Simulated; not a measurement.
Correlation energies from several functionals, in hartree. Species: Hs+ [Rn] 5f14 6d5 7s2; Cs [Xe] 6s1. All-electron calculation, non-relativistic Kohn-Sham, r2SCAN, spin-polarised, spherical densities, point nucleus; meta-GGA in the generalised Kohn-Sham scheme. Program: a radial shooting solver on a logarithmic mesh with Libxc functionals. Every spin shell is full or empty, so the densities are truly spherical. Functionals are evaluated on that one density, not self-consistently.

functional      Hs+       Cs
PW92        -11.619  -5.2571
VWN5        -11.664  -5.2794
Chachiyo    -11.500  -5.1898
PBE         -7.0242  -2.9568
P86         -7.8586  -3.3569
AM05        -11.021  -4.9038
OP (B88)    -5.8499  -2.6985
TPSS        -7.0178  -2.9572
revTPSS     -7.0669  -2.9927
SCAN        -7.0885  -2.9491
r2SCAN      -7.0890  -2.9675
Tao-Mo      -6.9000  -2.8579

Timing: of two timed runs behind this, the shorter took 0.39 s of wall time and the longer 0.54 s, on one thread (processor not recorded).
